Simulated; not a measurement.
`C[Se][GaH][F]` + HI → `[F][GaH][I]` + `C[SeH]` at 700 K and 1 bar (ligand exchange at a Ga–Se bond).

Computed with an electronic-structure code on PBE0-D4/def2-TZVP structures; ΔE is electronic, products minus reactants. CBS: MP2 limit from def2 TZ/QZ plus the TZ coupled-cluster correction, frozen cores. def2 core potentials past Kr. For Ga, I, Se outer-core shells are correlated without core-valence functions, which leaves a few kJ/mol of doubt a bond. Scalar relativity is left out up to krypton. Each species was taken in one conformer, which may not be the lowest.

```json
{"species": "`C[Se][GaH][F]`", "CCSD(T)/CBS energy (Eh)": "-4464.97288", "H − E (kJ/mol)": "191.5", "S (J/(mol·K))": "456.3"}
{"species": "HI", "CCSD(T)/CBS energy (Eh)": "-298.03592", "H − E (kJ/mol)": "34.6", "S (J/(mol·K))": "231.7"}
{"species": "`[F][GaH][I]`", "CCSD(T)/CBS energy (Eh)": "-2321.86103", "H − E (kJ/mol)": "67.2", "S (J/(mol·K))": "373.1"}
{"species": "`C[SeH]`", "CCSD(T)/CBS energy (Eh)": "-2441.15625", "H − E (kJ/mol)": "157.6", "S (J/(mol·K))": "325.3"}
```

H − E and S are ideal-gas, rigid-rotor, harmonic terms from PBE0-D4/def2-TZVP, for one conformer and one mirror image of each species. 1 Eh = 2625.50 kJ/mol, R = 8.31446 J/(mol·K).

Question: By hand: ΔE, ΔH, ΔS and ΔG.

Answer: ΔE = (-2321.86103) + (-2441.15625) − (-4464.97288) − (-298.03592) = -0.00848 Eh = -22.3 kJ/mol. Δ(H − E) = 67.2 + 157.6 − 191.5 − 34.6 = -1.3, so ΔH = -23.6 kJ/mol. ΔS = 373.1 + 325.3 − 456.3 − 231.7 = 10.4 J/(mol·K). ΔG = -23.6 − 700 × (10.4)/1000 = -30.9 kJ/mol.

Question: By hand: the equilibrium constant, and the temperature at which ΔG would vanish if ΔH and ΔS stayed fixed.

Answer: log₁₀ K = −ΔG/(RT ln 10) = 2.3. ΔH and −TΔS have one sign here, so there is no such temperature.

The number of gas molecules stays the same, so ΔS is small and ΔH decides. A doubt of 5 kJ/mol in ΔE shifts log₁₀ K by 0.4 here. Other conformers and mirror images would add mixing entropy, several J/(mol·K) or more a flexible species. These are equilibria of isolated gas molecules and say nothing of rates. Largest T1 diagnostic: 0.012 (customary marks: 0.02 for closed shells, 0.045 for open ones).

ΔS is within the doubt of such terms, so its sign, and with it that verdict, could turn.

Wall-clock times of runs on species here (2 to 8 atoms): PBE0-D4/def2-TZVP relaxation (4 runs), 2 s to 2 min each; PBE0-D4/def2-TZVP vibrational analysis (4 runs), 3.6 s to 2.2 min each. They ran on 2 to 4 threads (processor not recorded). The program was a development build.
